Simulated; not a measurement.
## Four-centre ligand exchange

Start structure (AlAsNH₇O₂, singlet), relaxed at PBE0-D4/def2-TZVP:

Al1  (0.187, -0.787, -0.543)
N2  (1.927, -0.534, -0.508)
O3  (-0.478, -1.791, 0.652)
O4  (-0.671, -0.120, -1.846)
H5  (0.525, 1.425, 0.914)
As6  (-0.714, 2.121, 1.474)
H7  (2.440, -0.008, -1.195)
H8  (2.545, -0.927, 0.181)
H9  (-1.405, -2.002, 0.732)
H10  (-1.613, -0.198, -1.974)
H11  (-1.299, 0.806, 1.969)
H12  (-1.444, 2.015, 0.143)
(Å)

The step: AlNH₄O₂ ([NH2][Al]([OH])[OH]) + AsH₃ → AlAsH₄O₂ ([OH][Al]([OH])[AsH2]) + NH₃ (still joined by a long Al–N bond); bonds formed: Al1–As6, N2–H5; bonds broken: H5–As6; bonds weakened to dative contacts: Al1–N2. Program: an electronic-structure code. Basis: def2-TZVPP and def2-QZVPP. Cores are frozen in the correlated methods. Filled d shells of the heavier atoms are correlated. The def2 sets are not built for correlating such inner shells, so the correlated values are less sure here. Extrapolation: Hartree–Fock as exp(−7.88 √X), correlation as X^−2.97. Energies below are by CCSD(T) at an estimated basis limit (MP2 extrapolated from triple and quadruple zeta, plus CCSD(T) − MP2 in triple zeta).

(1) What are the electronic barrier and the energy of the step, from the start structure to the end structure? (An estimate is asked for; the value comes from the calculation.)

The T1 diagnostic stays at or below 0.012.

Answers

(1) Computed: Barrier 0.728 eV; step energy -0.945 eV (downhill); reverse barrier, their difference, 1.673 eV. Barrier and step energy count from the start structure, the reverse barrier from the end structure.

The saddle point: One imaginary mode of 1060i cm⁻¹.
```
   pair  start (Å)  saddle (Å)  end (Å)
Al1–As6       3.65        2.86     2.46
  N2–H5       2.80        1.44     1.01
 Al1–N2       1.76        1.85     2.02
 H5–As6       1.53        1.80     3.50
```

Zero-point energy (harmonic, PBE0-D4): ZPE is 2.056 eV at the start and 2.017 eV at the saddle, so the barrier goes from 0.728 to 0.689 eV.

Labels in which every atom is bracketed show which atoms are joined, not bond orders.

For scale, one of the runs: CCSD(T)/def2-TZVPP, 281 basis functions, launched by `dft run in.yaml --threads 8 --pin off --events-out ev --progress --plain --max-ram 19148MiB`. The run took 5.2 min on 8 CPU threads of an Intel Xeon (shared host), with 8.3 GiB of host memory at its peak.
